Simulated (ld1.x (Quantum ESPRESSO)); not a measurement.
**Transferability test, RRKJ potential for polonium (Po)**

Po (Z = 84), norm-conserving RRKJ (Kleinman–Bylander form), made with ld1.x (Quantum ESPRESSO) 7.5 (BP86, scalar-relativistic). Core [Xe] 4f14, reference 5d10 6s2 6p4. Waves: 6s (bound): rc 1.60 bohr; 5d (bound): rc 1.30 bohr; 6p (bound): rc 2.55 bohr. Local part: the p channel. Core correction: a·sin(br)/r model core inside 1.15 bohr.

Energies are relative to the spin-unpolarised reference configuration 5d10 6s2 6p4; without spin polarisation the order of configurations can differ from experiment.

```json
{"valence configuration": "5d10 6s2 6p3", "charge": "+1", "ΔE all-electron (eV)": "9.355", "error AE − PS (meV)": "-2.8"}
{"valence configuration": "5d10 6s2 6p2", "charge": "+2", "ΔE all-electron (eV)": "26.520", "error AE − PS (meV)": "-6.1"}
{"valence configuration": "5d10 6s2 6p1", "charge": "+3", "ΔE all-electron (eV)": "52.214", "error AE − PS (meV)": "-17"}
{"valence configuration": "5d10 6s2 6p0", "charge": "+4", "ΔE all-electron (eV)": "86.953", "error AE − PS (meV)": "-55"}
{"valence configuration": "5d9 6s2 6p5", "charge": "0", "ΔE all-electron (eV)": "29.315", "error AE − PS (meV)": "-256"}
{"valence configuration": "5d10 6s2 6p4.3", "charge": "-0.3", "ΔE all-electron (eV)": "-1.425", "error AE − PS (meV)": "+0.7"}
```

(1) What are ΔE and the potential's error for 5d9 6s2 6p4?

Levels in the configuration 5d10 6s2 6p2:

| level | all-electron (eV) | pseudo (eV) |
| --- | --- | --- |
| 5d | -51.564 | -51.439 |
| 6s | -34.155 | -34.134 |
| 6p | -21.338 | -21.333 |

Results:

(1) ΔE = 39.815 eV all-electron; the error (AE − PS) is -203 meV.

Timing: the run behind this took 1.4 s of wall time on one thread (processor not recorded).
